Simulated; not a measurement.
Consider the substitution at a C–F bond: `BOCF` + NH₃ → `BOCN` + H–F.

Isolated molecules relaxed with PBE0-D4/def2-TZVP; ΔE leaves out vibrations. CCSD(T)/CBS is the MP2 limit (def2-TZVPP, def2-QZVPP) plus CCSD(T) − MP2 in def2-TZVPP, frozen cores. This one scheme is used for every species. Functionals use def2-TZVPP. B3LYP here is the variant with VWN-RPA as its local correlation; programs differ in this. Each species was taken in one conformer, which may not be the lowest.

CCSD(T)/CBS gives -4.4 kcal/mol.

Another level gave -2.6 kcal/mol. Which?
A. MP2/def2-TZVPP
B. SCS-MP2/def2-TZVPP
C. B3LYP-D4/def2-TZVPP
D. B3LYP/def2-TZVPP

C. B3LYP-D4 -2.6, MP2/def2-TZVPP -5.2, B3LYP -1.6, SCS-MP2/def2-TZVPP -3.7 kcal/mol.

Largest T1 diagnostic among the species: 0.013.

The D4 term adds −1.1 kcal/mol with B3LYP and −0.6 kcal/mol with PBE0; it sums over pairs of atoms, weighted by their polarisabilities, and B3LYP, whose exchange is more repulsive, gets the larger term. Leaving LDA and LC-ωPBE aside and taking each functional with its dispersion term where it has one, the values, not all of them listed here, spread over 3.0 kcal/mol, from revPBE-D4 to B97M-V. LDA lies −1.9 kcal/mol from PBE without D4.

CCSD(T)/CBS has its own doubt, a few kJ/mol and more with outer-core shells, so smaller differences from it don't rank the levels.

Wall-clock times of runs on species here (2 to 10 atoms): revPBE-D4/def2-TZVPP single point (4 runs), 0.15 to 2.3 s each; PBE0-D4/def2-TZVP vibrational analysis (4 runs), 1.2 s to 2 min each. They ran on 2 threads of AMD EPYC 7R13 or Arm Neoverse V1 (where recorded). Some hosts were shared, so the times are rough. The program was a development build.
